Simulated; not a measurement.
Q: Spin polarisation of the 5f4 shell in the neptunium ion Np+. Start: [Rn] 5f(up 2, down 2) 6d(up 0.5, down 0.5) 7s(up 0.5, down 0.5); electrons of 5f are moved from spin down to spin up, other shells keep equal spins. All-electron calculation, scalar-relativistic Kohn-Sham, PBE, spin-polarised, spherical densities, point nucleus. Program: a radial shooting solver on a logarithmic mesh with Libxc functionals. Estimate the energy gained and the exchange splitting at a moment of 4 Bohr magnetons.

A: At moment 4 the spin-polarisation energy is -2.186 eV and the 5f exchange splitting 2.185 eV, that is 0.546 eV per Bohr magneton; E = -I m^2/4 would give I = 0.547 eV.

Of two timed runs behind this, the shorter took 0.52 s of wall time and the longer 0.53 s, on one thread (processor not recorded).
